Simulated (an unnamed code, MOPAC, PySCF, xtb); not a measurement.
Noncovalent pair: HF (SMILES F) (first 2 atoms) with H4OSi (SMILES O[SiH3]); geometry from B3LYP-D3(BJ)/def2-TZVP, rigid monomers moved along the line of their centres of mass till H2···O3 is 1.53 Å.
(charge 0, multiplicity 1):
```xyz
8

F      1.01146    -1.02786     0.18954
H      0.84095    -0.83434     1.09638
O      0.57450    -0.53419     2.57156
Si    -0.62866     0.48890     3.11907
H      1.12728    -0.99130     3.21122
H     -1.59955    -0.25920     3.94835
H     -1.26514     1.01310     1.89941
H     -0.04252     1.58109     3.92748
```

Monomers are frozen at their geometry in the pair; levels with a basis set take the counterpoise correction. Rows marked so take none.

Frozen-core correlation. CBS: X⁻³ extrapolation of the correlation energy, Hartree–Fock from the larger set. Rows in 6-31G* carry no dispersion term and start afresh at each structure (6-31G* with six Cartesian d functions). The state reached by AM1 isn't checked.

Run with the unnamed code (Gaussian basis) for Hartree–Fock, density functionals and correlated methods; MOPAC for AM1 (differences of heats of formation); PySCF for 6-31G* rows, the dispersion terms; xtb for the GFN methods.

```tsv
level	interaction energy (kcal/mol)
AM1	6.43
GFN2-xTB	-9.35
HF/6-31G*	-5.37
HF/6-31G* (no counterpoise)	-6.90
r2SCAN-D3(BJ)/def2-TZVPPD	-8.19
wB97M-V/def2-TZVPPD	-7.40
SCS-MP2/aug-cc-pV(D+d)Z	-5.00
CCSD/aug-cc-pV(D+d)Z	[?]
MP2/CBS(aug-cc-pV(D+d)Z, aug-cc-pV(T+d)Z) + ΔCCSD(T)/aug-cc-pV(D+d)Z	-7.03
```

Problem. Some entries are withheld; supply them.

Solution. 
- CCSD/aug-cc-pV(D+d)Z, interaction energy (kcal/mol): -5.51

The unnamed code is a program for electronic structure.
